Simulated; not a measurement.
Results of a calculation; reference values are marked as such.
Valence configurations of Es IV (all share [Rn]). Level of theory: Dirac Kohn-Sham, LDA (Slater exchange, Perdew-Wang correlation), spin-unpolarised, spherical densities, finite nucleus; open shells fill j = l - 1/2 first; Fermi nuclear charge, rms radius 5.85 fm (estimated from 0.836 A^(1/3) + 0.57 fm) (a radial shooting solver on a logarithmic mesh with Libxc functionals). Energies are relative to 5f10; eigenvalues in eV.

| valence | E (eV) | e(5f5/2) | e(5f7/2) | e(6d3/2) | e(7p1/2) | e(7p3/2) |
|---|---|---|---|---|---|---|
| 5f10 | 0.000 | -34.714 | -32.807 | - | - | - |
| 5f9.5 6d0.5 | 4.568 | -36.925 | -34.971 | -25.161 | - | - |
| 5f9 6d1 | 9.822 | -39.180 | -37.179 | -25.962 | - | - |
| 5f9 7s1 | 10.560 | -41.375 | -39.365 | - | - | - |
| 5f8.5 6d0.5 7s1 | 16.863 | -43.705 | -41.648 | -28.291 | - | - |
| 5f8 7s2 | 25.810 | -48.383 | -46.268 | - | - | - |
| 5f7 6d1 7p2 | 55.581 | -55.033 | -52.819 | -33.557 | -23.947 | - |
| 5f7 7s1 7p2 | 59.180 | -57.436 | -55.213 | - | -24.721 | - |
| 5f7 7p3 | 69.153 | -59.078 | -56.850 | - | -25.548 | -22.085 |
| 5f5 7s2 7p3 | 132.57 | -74.432 | - | - | -28.039 | -23.934 |

NIST lists [Rn] 5f10 as the ground configuration; this level of theory agrees among the configurations tried. The energies are those of spherical spin-averaged densities, not of single terms.

Time and hardware: 10 timed runs behind this needed 0.17 to 0.21 s of wall time each (median 0.19 s), on one thread (processor not recorded).
